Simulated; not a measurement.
A set of 12 reactions (isomerisation), with CCSD(T)/CBS values in kJ/mol:

```json
{"reaction": "`CC(C)C=O` → `C=CCCO`", "ΔE": "58.7"}
{"reaction": "`[CH3][Al]([AlH2])[SiH3]` → `C[SiH2][AlH][AlH2]`", "ΔE": "7.7"}
{"reaction": "`CBC(C)=O` → `CB1OC1C`", "ΔE": "-79.7"}
{"reaction": "`C=C1C=NC1C` → `Cc1cc[nH]c1`", "ΔE": "-179.1"}
{"reaction": "`C=C1CCCCC1` → `CC=C1CCCC1`", "ΔE": "17.9"}
{"reaction": "`CNc1ccccc1` → `Cc1cccnc1C`", "ΔE": "-24.0"}
{"reaction": "`CCC1=CCCC1` → `CC#CCCCC`", "ΔE": "111.0"}
{"reaction": "`CBC(C)=O` → `BC1(O)CC1`", "ΔE": "101.1"}
{"reaction": "`FC/C=N\\[SiH3]` → `C=C(F)[SiH2]N`", "ΔE": "-73.9"}
{"reaction": "`CC(C)C=O` → `CC1COC1`", "ΔE": "97.9"}
{"reaction": "`C=C1CCCCC1` → `CC#CCCCC`", "ΔE": "123.6"}
{"reaction": "`CCC1=CCCC1` → `CCC1C=CCC1`", "ΔE": "6.9"}
```

Calculated with an electronic-structure code (gas phase, PBE0-D4/def2-TZVP geometries, no zero-point term in ΔE). CCSD(T)/CBS is the MP2 limit (def2-TZVPP, def2-QZVPP) plus CCSD(T) − MP2 in def2-TZVPP, frozen cores. DFT in def2-TZVPP. B3LYP here is the variant with VWN-RPA as its local correlation; programs differ in this. Each species was taken in one conformer, which may not be the lowest.

**Question.** Give the mean, mean absolute and largest difference (level minus CCSD(T)/CBS, kJ/mol) for: r2SCAN-D4, ωB97X-V, ωB97M-V, B2PLYP, PBE, r2SCAN, B3LYP, HF/def2-TZVPP, MP2/def2-TZVPP, CCSD/def2-TZVPP, CCSD(T)/def2-TZVPP, SCS-MP2/def2-QZVPP, HF/CBS(def2), CCSD/CBS(def2). (Best estimate.)

**Answer.** The calculation gave: 
```csv
level,mean,mean absolute,largest
r2SCAN-D4,1.3,4.8,-17.2
ωB97X-V,1.9,5.2,10.7
ωB97M-V,-0.3,2.9,-8.1
B2PLYP,0.8,7.5,16.0
PBE,0.1,5.1,-9.9
r2SCAN,0.9,4.5,-17.1
B3LYP,1.2,10.0,25.0
HF/def2-TZVPP,6.3,13.9,45.1
MP2/def2-TZVPP,-2.9,5.5,-21.5
CCSD/def2-TZVPP,1.8,2.6,7.1
CCSD(T)/def2-TZVPP,1.6,2.4,6.8
SCS-MP2/def2-QZVPP,-0.8,3.5,-9.2
HF/CBS(def2),6.1,13.7,45.0
CCSD/CBS(def2),0.2,1.2,4.6
```

The largest T1 diagnostic in the set is 0.017, for `CBC(C)=O` (customary mark 0.02).

CCSD(T)/CBS is a level of theory with its own doubt, and the functionals carry their triple-zeta basis error, so these figures describe this set and don't rank the functionals.

Wall times of runs on species here (11 to 19 atoms): PBE0-D4/def2-TZVPP single point (19 runs), 1.9 to 11 s each on 2 to 4 threads, plus one NVIDIA H100 GPU for 7 of the runs; wB97X-V/def2-TZVPP single point (19 runs), 4.2 to 13 s each on 2 to 4 threads, plus one NVIDIA H100 GPU for 7 of the runs; MP2/def2-QZVPP single point (19 runs), 5.5 to 57 s each on 2 to 4 threads, plus one NVIDIA H100 GPU for 7 of the runs; PBE0-D4/def2-TZVP vibrational analysis (5 runs), 88 s to 3.9 min each on 4 threads. They ran on various AMD EPYC, Arm Neoverse and Intel Xeon processors (where recorded). Some hosts and some GPUs were shared with other jobs. The program was a development build.
